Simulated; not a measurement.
Po+, 83 electrons, occupied as [Xe] 4f14 5d9 6s2 6p3 7s1 (not the ground configuration).

All-electron calculation, Dirac Kohn-Sham, LDA (Slater exchange, Perdew-Wang correlation), spin-unpolarised, spherical densities, point nucleus; open shells fill j = l - 1/2 first. Program: a radial shooting solver on a logarithmic mesh with Libxc functionals.

Energy parts (hartree):
part                       energy
total                 -22234.3226
kinetic                26128.3762
electron-nucleus      -56440.0677
Hartree                 8471.8236
exchange-correlation    -394.4547

Orbitals (lengths in bohr, moments of r in powers of bohr):
\begin{tabular}{lrrrrr}
orbital & occ. & eigenvalue (hartree) & <r^2> & <r> & small-component weight \\ \hline
1s1/2 & 2 & -3419.921 & 0.0003356 & 0.01554 & 1.03e-01 \\
2s1/2 & 2 & -617.2694 & 0.005020 & 0.06468 & 2.39e-02 \\
2p1/2 & 2 & -593.4482 & 0.003519 & 0.05293 & 2.40e-02 \\
2p3/2 & 4 & -503.2496 & 0.004697 & 0.06210 & 2.10e-02 \\
3s1/2 & 2 & -150.2855 & 0.03251 & 0.1682 & 8.08e-03 \\
3p1/2 & 2 & -139.5032 & 0.02947 & 0.1588 & 8.03e-03 \\
3p3/2 & 4 & -119.2407 & 0.03576 & 0.1755 & 7.14e-03 \\
3d3/2 & 4 & -101.6041 & 0.02717 & 0.1521 & 7.04e-03 \\
3d5/2 & 6 & -97.32311 & 0.02886 & 0.1572 & 6.80e-03 \\
4s1/2 & 2 & -35.43272 & 0.1548 & 0.3701 & 2.82e-03 \\
4p1/2 & 2 & -30.72701 & 0.1564 & 0.3705 & 2.72e-03 \\
4p3/2 & 4 & -25.68970 & 0.1870 & 0.4056 & 2.38e-03 \\
4d3/2 & 4 & -18.04295 & 0.1923 & 0.4081 & 2.17e-03 \\
4d5/2 & 6 & -17.10306 & 0.2026 & 0.4191 & 2.09e-03 \\
4f5/2 & 6 & -7.14492 & 0.2159 & 0.4259 & 1.73e-03 \\
4f7/2 & 8 & -6.92489 & 0.2220 & 0.4319 & 1.70e-03 \\
5s1/2 & 2 & -6.95432 & 0.7297 & 0.8073 & 8.00e-04 \\
5p1/2 & 2 & -5.28661 & 0.8232 & 0.8551 & 7.13e-04 \\
5p3/2 & 4 & -4.26884 & 0.9977 & 0.9414 & 6.02e-04 \\
5d3/2 & 4 & -1.90302 & 1.467 & 1.131 & 4.19e-04 \\
5d5/2 & 5 & -1.77007 & 1.564 & 1.168 & 3.95e-04 \\
6s1/2 & 2 & -1.10972 & 4.208 & 1.937 & 1.55e-04 \\
6p1/2 & 2 & -0.71487 & 5.765 & 2.259 & 1.13e-04 \\
6p3/2 & 1 & -0.58831 & 7.234 & 2.530 & 9.02e-05 \\
7s1/2 & 1 & -0.25512 & 26.02 & 4.832 & 2.70e-05 \\
\end{tabular}

The highest occupied level is 7s1/2 at -6.942 eV. The density falls to 0.001 e/bohr^3 at r = 4.97 bohr.

Timing: the calculation behind this needed 0.21 s on one thread (processor not recorded).
